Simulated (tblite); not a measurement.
A geometry optimisation, step by step.

C2H3BCl6Si.
SMILES with atom numbers: `[Cl:1][CH2:2][C@H:3]([B:4]([Cl:5])[Cl:6])[Si:7]([Cl:8])([Cl:9])[Cl:10]` (hydrogens: H11, H12 on C2; H13 on C3)

Computed with GFN2-xTB (tblite), gas phase: L-BFGS steps from a force-field or distance-geometry start until the largest atomic force falls under 0.01 eV/Å. 12 of its 83 geometries are shown.

Step 0: E = -986.2758 eV, largest atomic force 2.087 eV/Å
```
atom  x, y, z in Å  |  force x, y, z in eV/Å
Cl1    -1.885    0.077    2.242    0.019  -0.004  -0.212
C2     -0.851   -0.701    1.019    0.551  -1.032   0.157
C3      0.090    0.308    0.351   -0.836   1.128   0.015
B4     -0.736    1.383   -0.541   -0.821   0.899  -0.250
Cl5    -0.605    3.171   -0.131   -0.166  -1.920  -0.611
Cl6    -1.888    0.836   -1.878    1.296   0.672   1.491
Si7     1.364   -0.558   -0.726    1.344  -0.920  -0.971
Cl8     0.449   -1.832   -2.102    0.471   0.628   0.695
Cl9     2.527    0.849   -1.746   -0.593  -0.690   0.509
Cl10    2.622   -1.696    0.510   -0.639   0.560  -0.609
H11    -1.485   -1.229    0.281    0.194   0.437   0.394
H12    -0.244   -1.473    1.563   -0.508   0.561  -0.319
H13     0.636    0.865    1.141   -0.312  -0.318  -0.288
```

Step 7: E = -986.7895 eV, largest atomic force 0.079 eV/Å
```
atom  x, y, z in Å  |  force x, y, z in eV/Å
Cl1    -1.884    0.076    2.218   -0.005   0.035  -0.052
C2     -0.827   -0.712    1.008   -0.029   0.025   0.000
C3      0.070    0.323    0.325   -0.033   0.001   0.037
B4     -0.769    1.395   -0.514   -0.014   0.013   0.013
Cl5    -0.617    3.067   -0.183    0.028  -0.001  -0.026
Cl6    -1.809    0.886   -1.780   -0.030  -0.013   0.040
Si7     1.397   -0.576   -0.751    0.017  -0.004  -0.032
Cl8     0.483   -1.797   -2.062    0.009  -0.016  -0.012
Cl9     2.495    0.807   -1.718    0.006   0.020  -0.011
Cl10    2.579   -1.659    0.470   -0.018   0.013   0.014
H11    -1.484   -1.206    0.296   -0.026  -0.022  -0.042
H12    -0.249   -1.453    1.555    0.055  -0.050   0.026
H13     0.609    0.850    1.117    0.040  -0.002   0.046
```

Step 15: E = -986.7960 eV, largest atomic force 0.066 eV/Å
```
atom  x, y, z in Å  |  force x, y, z in eV/Å
Cl1    -1.901    0.101    2.174    0.005  -0.049   0.004
C2     -0.824   -0.719    1.001   -0.063   0.014   0.012
C3      0.078    0.322    0.333   -0.039  -0.027   0.016
B4     -0.773    1.397   -0.491    0.055  -0.005  -0.020
Cl5    -0.580    3.073   -0.213    0.021  -0.005  -0.006
Cl6    -1.847    0.870   -1.723   -0.038   0.006   0.047
Si7     1.395   -0.565   -0.764    0.031  -0.023   0.005
Cl8     0.500   -1.805   -2.071    0.009   0.030   0.004
Cl9     2.493    0.821   -1.727   -0.008  -0.001  -0.006
Cl10    2.560   -1.641    0.481    0.026  -0.003   0.000
H11    -1.474   -1.216    0.285   -0.004  -0.011  -0.061
H12    -0.253   -1.462    1.556   -0.005   0.037   0.050
H13     0.622    0.824    1.140    0.011   0.037  -0.045
```

Step 22: E = -986.8036 eV, largest atomic force 0.099 eV/Å
```
atom  x, y, z in Å  |  force x, y, z in eV/Å
Cl1    -1.943    0.100    2.131    0.002  -0.046  -0.070
C2     -0.833   -0.724    0.989    0.017   0.023   0.040
C3      0.084    0.314    0.335   -0.046  -0.018   0.047
B4     -0.760    1.397   -0.480   -0.012  -0.013   0.035
Cl5    -0.509    3.073   -0.259    0.038   0.001  -0.025
Cl6    -1.926    0.858   -1.616   -0.065   0.031  -0.048
Si7     1.406   -0.560   -0.764    0.023  -0.029  -0.006
Cl8     0.524   -1.795   -2.085    0.001   0.016   0.015
Cl9     2.484    0.836   -1.739    0.000  -0.018   0.025
Cl10    2.564   -1.625    0.496    0.042  -0.008  -0.029
H11    -1.455   -1.233    0.250    0.039   0.032   0.085
H12    -0.276   -1.449    1.583   -0.013   0.010  -0.064
H13     0.636    0.810    1.141   -0.027   0.019  -0.005
```

Step 30: E = -986.8128 eV, largest atomic force 0.163 eV/Å
```
atom  x, y, z in Å  |  force x, y, z in eV/Å
Cl1    -2.006    0.082    2.066   -0.028  -0.003   0.071
C2     -0.838   -0.734    0.993    0.101  -0.078  -0.102
C3      0.075    0.308    0.343    0.018   0.028   0.002
B4     -0.767    1.394   -0.473   -0.028  -0.017   0.005
Cl5    -0.393    3.060   -0.346    0.020  -0.014  -0.034
Cl6    -2.043    0.892   -1.507    0.032   0.025   0.010
Si7     1.415   -0.556   -0.750    0.000   0.041  -0.007
Cl8     0.542   -1.780   -2.083   -0.045  -0.031  -0.009
Cl9     2.485    0.843   -1.724    0.015   0.034   0.009
Cl10    2.609   -1.615    0.478    0.010  -0.020   0.021
H11    -1.422   -1.259    0.238   -0.025  -0.041   0.031
H12    -0.282   -1.450    1.600   -0.053   0.078  -0.012
H13     0.621    0.816    1.146   -0.018  -0.002   0.016
```

Step 37: E = -986.8171 eV, largest atomic force 0.045 eV/Å
```
atom  x, y, z in Å  |  force x, y, z in eV/Å
Cl1    -2.030    0.060    2.044   -0.034  -0.005   0.029
C2     -0.839   -0.747    0.983    0.033  -0.022   0.001
C3      0.068    0.307    0.344   -0.012  -0.002   0.004
B4     -0.771    1.397   -0.471    0.018  -0.009  -0.022
Cl5    -0.318    3.048   -0.417    0.017   0.002  -0.014
Cl6    -2.098    0.924   -1.447    0.005  -0.006  -0.005
Si7     1.421   -0.543   -0.748   -0.010   0.018   0.011
Cl8     0.535   -1.776   -2.070   -0.009   0.020  -0.001
Cl9     2.495    0.864   -1.706   -0.016   0.007   0.001
Cl10    2.627   -1.611    0.464   -0.021   0.004   0.019
H11    -1.409   -1.298    0.236    0.006   0.022   0.011
H12    -0.283   -1.438    1.614    0.014  -0.007  -0.016
H13     0.598    0.815    1.157    0.010  -0.021  -0.019
```

Step 45: E = -986.8196 eV, largest atomic force 0.057 eV/Å
```
atom  x, y, z in Å  |  force x, y, z in eV/Å
Cl1    -2.034    0.028    2.060   -0.005   0.009   0.021
C2     -0.836   -0.754    0.986   -0.011   0.000   0.011
C3      0.059    0.309    0.349    0.024  -0.009  -0.019
B4     -0.764    1.394   -0.482   -0.011   0.049   0.026
Cl5    -0.275    3.040   -0.463   -0.003  -0.038  -0.019
Cl6    -2.103    0.931   -1.445    0.014  -0.006   0.005
Si7     1.415   -0.532   -0.744   -0.005  -0.024   0.007
Cl8     0.519   -1.755   -2.068    0.004   0.001  -0.017
Cl9     2.484    0.880   -1.696    0.012   0.009  -0.010
Cl10    2.607   -1.603    0.477   -0.004   0.000   0.000
H11    -1.406   -1.306    0.241    0.005   0.010  -0.020
H12    -0.269   -1.444    1.608    0.015  -0.019   0.006
H13     0.599    0.813    1.158   -0.038   0.017   0.008
```

Step 52: E = -986.8205 eV, largest atomic force 0.019 eV/Å
```
atom  x, y, z in Å  |  force x, y, z in eV/Å
Cl1    -2.037    0.015    2.066    0.005  -0.002   0.006
C2     -0.836   -0.757    0.988   -0.005   0.002  -0.003
C3      0.055    0.310    0.353    0.015   0.001  -0.002
B4     -0.764    1.396   -0.480   -0.001   0.002  -0.010
Cl5    -0.246    3.030   -0.496   -0.006  -0.003  -0.006
Cl6    -2.113    0.934   -1.430   -0.012  -0.002   0.001
Si7     1.412   -0.529   -0.742    0.004  -0.001   0.006
Cl8     0.518   -1.745   -2.076    0.014   0.010   0.007
Cl9     2.482    0.885   -1.691    0.009  -0.005   0.001
Cl10    2.602   -1.600    0.483   -0.009  -0.001  -0.013
H11    -1.400   -1.308    0.237   -0.019   0.000   0.002
H12    -0.265   -1.449    1.607    0.002  -0.003  -0.002
H13     0.588    0.818    1.163    0.003   0.002   0.013
```

Step 60: E = -986.8211 eV, largest atomic force 0.036 eV/Å
```
atom  x, y, z in Å  |  force x, y, z in eV/Å
Cl1    -2.029    0.006    2.081    0.012   0.003   0.004
C2     -0.837   -0.758    0.988   -0.017   0.007   0.009
C3      0.052    0.313    0.357    0.007  -0.006  -0.008
B4     -0.766    1.394   -0.482   -0.024  -0.022  -0.015
Cl5    -0.234    3.023   -0.528    0.000   0.020  -0.002
Cl6    -2.127    0.929   -1.415    0.006   0.005   0.013
Si7     1.415   -0.521   -0.737    0.008  -0.014  -0.007
Cl8     0.528   -1.729   -2.081   -0.008  -0.001  -0.001
Cl9     2.493    0.886   -1.687    0.008   0.007   0.018
Cl10    2.595   -1.607    0.483   -0.002   0.007   0.003
H11    -1.411   -1.300    0.238    0.004  -0.001  -0.006
H12    -0.264   -1.456    1.597   -0.001  -0.007  -0.004
H13     0.580    0.821    1.171    0.006   0.004  -0.003
```

Step 67: E = -986.8219 eV, largest atomic force 0.038 eV/Å
```
atom  x, y, z in Å  |  force x, y, z in eV/Å
Cl1    -2.000    0.006    2.116    0.026  -0.009  -0.026
C2     -0.839   -0.757    0.988    0.002   0.006  -0.003
C3      0.051    0.313    0.353   -0.015   0.015  -0.001
B4     -0.772    1.389   -0.490    0.003   0.002  -0.021
Cl5    -0.244    3.021   -0.556   -0.003  -0.027   0.010
Cl6    -2.137    0.917   -1.412    0.002   0.003   0.014
Si7     1.420   -0.521   -0.734   -0.024   0.015   0.006
Cl8     0.531   -1.713   -2.090   -0.001  -0.009  -0.012
Cl9     2.517    0.889   -1.660   -0.002   0.002   0.011
Cl10    2.586   -1.616    0.489    0.005  -0.009   0.010
H11    -1.432   -1.281    0.239   -0.004   0.009   0.005
H12    -0.264   -1.472    1.574    0.006   0.007   0.007
H13     0.577    0.827    1.165    0.003  -0.005   0.000
```

Step 75: E = -986.8224 eV, largest atomic force 0.012 eV/Å
```
atom  x, y, z in Å  |  force x, y, z in eV/Å
Cl1    -1.990    0.005    2.122    0.003  -0.003  -0.005
C2     -0.839   -0.757    0.985    0.008  -0.003   0.000
C3      0.049    0.313    0.350   -0.008   0.004   0.000
B4     -0.776    1.385   -0.495    0.008   0.004   0.007
Cl5    -0.229    3.008   -0.587   -0.002   0.005  -0.001
Cl6    -2.163    0.917   -1.383   -0.008   0.002  -0.006
Si7     1.422   -0.518   -0.732    0.000   0.007  -0.006
Cl8     0.538   -1.703   -2.098    0.005  -0.001  -0.006
Cl9     2.529    0.895   -1.638   -0.003  -0.002   0.002
Cl10    2.581   -1.620    0.493   -0.002  -0.010   0.006
H11    -1.437   -1.277    0.237   -0.002  -0.001   0.007
H12    -0.261   -1.475    1.566    0.001  -0.002   0.010
H13     0.573    0.828    1.162   -0.001   0.001  -0.006
```

Step 82: E = -986.8226 eV, largest atomic force 0.009 eV/Å
```
atom  x, y, z in Å  |  force x, y, z in eV/Å
Cl1    -1.980    0.006    2.129   -0.008   0.000   0.002
C2     -0.836   -0.758    0.986   -0.001   0.002   0.002
C3      0.047    0.313    0.345    0.000   0.001   0.002
B4     -0.780    1.384   -0.499    0.003   0.002   0.000
Cl5    -0.232    3.007   -0.596   -0.003  -0.005   0.000
Cl6    -2.175    0.920   -1.379    0.004  -0.003   0.003
Si7     1.423   -0.519   -0.732   -0.003   0.001  -0.003
Cl8     0.550   -1.699   -2.110   -0.002   0.002  -0.006
Cl9     2.534    0.899   -1.624    0.008  -0.003   0.002
Cl10    2.566   -1.634    0.498   -0.002   0.004  -0.004
H11    -1.439   -1.278    0.243    0.001  -0.005   0.004
H12    -0.255   -1.474    1.565    0.000   0.002  -0.001
H13     0.572    0.832    1.155    0.002   0.003  -0.002
```

**Question.** Summarise the path.

**Answer.** The energy falls by 52.76 kJ/mol from step 0 to step 82; nine tenths of that is first reached at step 4. It falls at every step. The largest force goes from 2.087 to 0.009 eV/Å. Among the bonds B4–Cl6 changes most, from 1.848 to 1.713 Å; the atoms move by 0.252 Å rms after alignment.

**Question.** Follow the three bonds and two angles with the largest change from start to end.

**Answer.** 
```json
{"step": "0", "E above end (kJ/mol)": "52.76", "largest force (eV/Å)": "2.087", "B4–Cl6 (Å)": "1.848", "B4–Cl5 (Å)": "1.838", "Si7–Cl10 (Å)": "2.099", "Cl1–C2–H11 (°)": "109.5", "C3–C2–H12 (°)": "109.4"}
{"step": "4", "E above end (kJ/mol)": "3.70", "largest force (eV/Å)": "0.295", "B4–Cl6 (Å)": "1.716", "B4–Cl5 (Å)": "1.709", "Si7–Cl10 (Å)": "2.017", "Cl1–C2–H11 (°)": "106.9", "C3–C2–H12 (°)": "112.4"}
{"step": "7", "E above end (kJ/mol)": "3.19", "largest force (eV/Å)": "0.079", "B4–Cl6 (Å)": "1.716", "B4–Cl5 (Å)": "1.711", "Si7–Cl10 (Å)": "2.016", "Cl1–C2–H11 (°)": "106.6", "C3–C2–H12 (°)": "111.9"}
{"step": "11", "E above end (kJ/mol)": "2.95", "largest force (eV/Å)": "0.102", "B4–Cl6 (Å)": "1.717", "B4–Cl5 (Å)": "1.709", "Si7–Cl10 (Å)": "2.016", "Cl1–C2–H11 (°)": "106.7", "C3–C2–H12 (°)": "111.4"}
{"step": "14", "E above end (kJ/mol)": "2.65", "largest force (eV/Å)": "0.095", "B4–Cl6 (Å)": "1.717", "B4–Cl5 (Å)": "1.709", "Si7–Cl10 (Å)": "2.017", "Cl1–C2–H11 (°)": "106.3", "C3–C2–H12 (°)": "112.0"}
{"step": "18", "E above end (kJ/mol)": "2.25", "largest force (eV/Å)": "0.102", "B4–Cl6 (Å)": "1.721", "B4–Cl5 (Å)": "1.711", "Si7–Cl10 (Å)": "2.014", "Cl1–C2–H11 (°)": "106.9", "C3–C2–H12 (°)": "112.2"}
{"step": "21", "E above end (kJ/mol)": "1.93", "largest force (eV/Å)": "0.085", "B4–Cl6 (Å)": "1.716", "B4–Cl5 (Å)": "1.709", "Si7–Cl10 (Å)": "2.015", "Cl1–C2–H11 (°)": "107.2", "C3–C2–H12 (°)": "112.1"}
{"step": "25", "E above end (kJ/mol)": "1.40", "largest force (eV/Å)": "0.111", "B4–Cl6 (Å)": "1.715", "B4–Cl5 (Å)": "1.710", "Si7–Cl10 (Å)": "2.018", "Cl1–C2–H11 (°)": "105.9", "C3–C2–H12 (°)": "112.5"}
{"step": "29", "E above end (kJ/mol)": "1.08", "largest force (eV/Å)": "0.169", "B4–Cl6 (Å)": "1.718", "B4–Cl5 (Å)": "1.710", "Si7–Cl10 (Å)": "2.014", "Cl1–C2–H11 (°)": "106.5", "C3–C2–H12 (°)": "112.2"}
{"step": "32", "E above end (kJ/mol)": "0.77", "largest force (eV/Å)": "0.084", "B4–Cl6 (Å)": "1.715", "B4–Cl5 (Å)": "1.715", "Si7–Cl10 (Å)": "2.015", "Cl1–C2–H11 (°)": "106.7", "C3–C2–H12 (°)": "112.6"}
{"step": "36", "E above end (kJ/mol)": "0.56", "largest force (eV/Å)": "0.040", "B4–Cl6 (Å)": "1.714", "B4–Cl5 (Å)": "1.714", "Si7–Cl10 (Å)": "2.016", "Cl1–C2–H11 (°)": "106.7", "C3–C2–H12 (°)": "112.3"}
{"step": "39", "E above end (kJ/mol)": "0.46", "largest force (eV/Å)": "0.052", "B4–Cl6 (Å)": "1.713", "B4–Cl5 (Å)": "1.712", "Si7–Cl10 (Å)": "2.015", "Cl1–C2–H11 (°)": "106.5", "C3–C2–H12 (°)": "111.8"}
{"step": "43", "E above end (kJ/mol)": "0.36", "largest force (eV/Å)": "0.042", "B4–Cl6 (Å)": "1.713", "B4–Cl5 (Å)": "1.715", "Si7–Cl10 (Å)": "2.016", "Cl1–C2–H11 (°)": "106.2", "C3–C2–H12 (°)": "111.9"}
{"step": "46", "E above end (kJ/mol)": "0.26", "largest force (eV/Å)": "0.041", "B4–Cl6 (Å)": "1.713", "B4–Cl5 (Å)": "1.716", "Si7–Cl10 (Å)": "2.014", "Cl1–C2–H11 (°)": "106.5", "C3–C2–H12 (°)": "111.9"}
{"step": "50", "E above end (kJ/mol)": "0.21", "largest force (eV/Å)": "0.032", "B4–Cl6 (Å)": "1.713", "B4–Cl5 (Å)": "1.714", "Si7–Cl10 (Å)": "2.015", "Cl1–C2–H11 (°)": "106.5", "C3–C2–H12 (°)": "111.9"}
{"step": "53", "E above end (kJ/mol)": "0.20", "largest force (eV/Å)": "0.020", "B4–Cl6 (Å)": "1.712", "B4–Cl5 (Å)": "1.716", "Si7–Cl10 (Å)": "2.015", "Cl1–C2–H11 (°)": "106.6", "C3–C2–H12 (°)": "111.9"}
{"step": "57", "E above end (kJ/mol)": "0.17", "largest force (eV/Å)": "0.026", "B4–Cl6 (Å)": "1.713", "B4–Cl5 (Å)": "1.715", "Si7–Cl10 (Å)": "2.014", "Cl1–C2–H11 (°)": "106.5", "C3–C2–H12 (°)": "111.8"}
{"step": "61", "E above end (kJ/mol)": "0.13", "largest force (eV/Å)": "0.025", "B4–Cl6 (Å)": "1.714", "B4–Cl5 (Å)": "1.714", "Si7–Cl10 (Å)": "2.015", "Cl1–C2–H11 (°)": "106.4", "C3–C2–H12 (°)": "111.9"}
{"step": "64", "E above end (kJ/mol)": "0.11", "largest force (eV/Å)": "0.036", "B4–Cl6 (Å)": "1.711", "B4–Cl5 (Å)": "1.717", "Si7–Cl10 (Å)": "2.015", "Cl1–C2–H11 (°)": "106.7", "C3–C2–H12 (°)": "111.9"}
{"step": "68", "E above end (kJ/mol)": "0.05", "largest force (eV/Å)": "0.034", "B4–Cl6 (Å)": "1.715", "B4–Cl5 (Å)": "1.715", "Si7–Cl10 (Å)": "2.014", "Cl1–C2–H11 (°)": "106.5", "C3–C2–H12 (°)": "112.1"}
{"step": "71", "E above end (kJ/mol)": "0.03", "largest force (eV/Å)": "0.012", "B4–Cl6 (Å)": "1.714", "B4–Cl5 (Å)": "1.715", "Si7–Cl10 (Å)": "2.015", "Cl1–C2–H11 (°)": "106.5", "C3–C2–H12 (°)": "112.2"}
{"step": "75", "E above end (kJ/mol)": "0.02", "largest force (eV/Å)": "0.012", "B4–Cl6 (Å)": "1.713", "B4–Cl5 (Å)": "1.715", "Si7–Cl10 (Å)": "2.014", "Cl1–C2–H11 (°)": "106.6", "C3–C2–H12 (°)": "112.0"}
{"step": "78", "E above end (kJ/mol)": "0.01", "largest force (eV/Å)": "0.018", "B4–Cl6 (Å)": "1.714", "B4–Cl5 (Å)": "1.715", "Si7–Cl10 (Å)": "2.015", "Cl1–C2–H11 (°)": "106.7", "C3–C2–H12 (°)": "112.0"}
{"step": "82", "E above end (kJ/mol)": "0.00", "largest force (eV/Å)": "0.009", "B4–Cl6 (Å)": "1.713", "B4–Cl5 (Å)": "1.716", "Si7–Cl10 (Å)": "2.015", "Cl1–C2–H11 (°)": "106.6", "C3–C2–H12 (°)": "112.1"}
```

What follows is the cost of the whole relaxation. On one thread of an Arm Neoverse V1, shared host with 32 logical CPUs at a one-minute load of 9.6, this took 1.3 s of wall time.
